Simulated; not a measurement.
All-electron atom: Yb4+ in [Kr] 4d10 4f12.5 5s1.5 5p6 (fractional occupations, a model configuration). All-electron calculation, scalar-relativistic Kohn-Sham, PBE, spin-polarised, spherical densities, finite nucleus; open shells are filled with parallel spins first (spin-orbit coupling, left out, can overturn this in heavy ions); Fermi nuclear charge, rms radius 5.3108 fm. Program: a radial shooting solver on a logarithmic mesh with Libxc functionals.

Normalised radial functions P(r) = r R(r), r in bohr:

| r | 5p down | 4f up | 5d down |
|---|---|---|---|
| 0.00348 | 0.0111 | 0.0000 | 0.0001 |
| 0.004642 | 0.0179 | 0.0000 | 0.0003 |
| 0.006191 | 0.0285 | 0.0000 | 0.0006 |
| 0.008258 | 0.0447 | 0.0000 | 0.0012 |
| 0.01101 | 0.0688 | 0.0001 | 0.0026 |
| 0.01469 | 0.1024 | 0.0002 | 0.0055 |
| 0.01959 | 0.1457 | 0.0007 | 0.0114 |
| 0.02613 | 0.1937 | 0.0018 | 0.0227 |
| 0.03485 | 0.2325 | 0.0050 | 0.0433 |
| 0.04648 | 0.2362 | 0.0130 | 0.0777 |
| 0.062 | 0.1708 | 0.0322 | 0.1282 |
| 0.08203 | 0.0216 | 0.0732 | 0.1869 |
| 0.1094 | -0.1874 | 0.1576 | 0.2336 |
| 0.1459 | -0.3359 | 0.3084 | 0.2225 |
| 0.1946 | -0.2643 | 0.5384 | 0.1083 |
| 0.2596 | 0.0696 | 0.8222 | -0.1035 |
| 0.3462 | 0.4387 | 1.0794 | -0.3107 |
| 0.4618 | 0.4647 | 1.2006 | -0.3520 |
| 0.6159 | 0.0125 | 1.1280 | -0.1408 |
| 0.8215 | -0.6163 | 0.9051 | 0.2433 |
| 1.096 | -0.9822 | 0.6256 | 0.6162 |
| 1.45 | -0.9093 | 0.3737 | 0.8053 |
| 1.934 | -0.5554 | 0.1797 | 0.7492 |
| 2.579 | -0.2203 | 0.0661 | 0.5081 |
| 3.44 | -0.0514 | 0.0165 | 0.2349 |
| 4.588 | -0.0060 | 0.0024 | 0.0656 |
| 6.119 | -0.0003 | 0.0002 | 0.0096 |

5p down: eigenvalue -72.743 eV, 3 radial nodes at r = 0.0847, 0.247, 0.619 bohr, <r> = 1.35 bohr, 90 % of the charge inside 1.96 bohr. 4f up: eigenvalue -55.997 eV, 0 radial nodes, <r> = 0.705 bohr, 90 % of the charge inside 1.19 bohr. 5d down (empty): eigenvalue -38.105 eV, 2 radial nodes at r = 0.228, 0.690 bohr, <r> = 1.86 bohr, 90 % of the charge inside 2.77 bohr.

Cost: the run behind this took 0.3 s of wall time on one thread (processor not recorded).
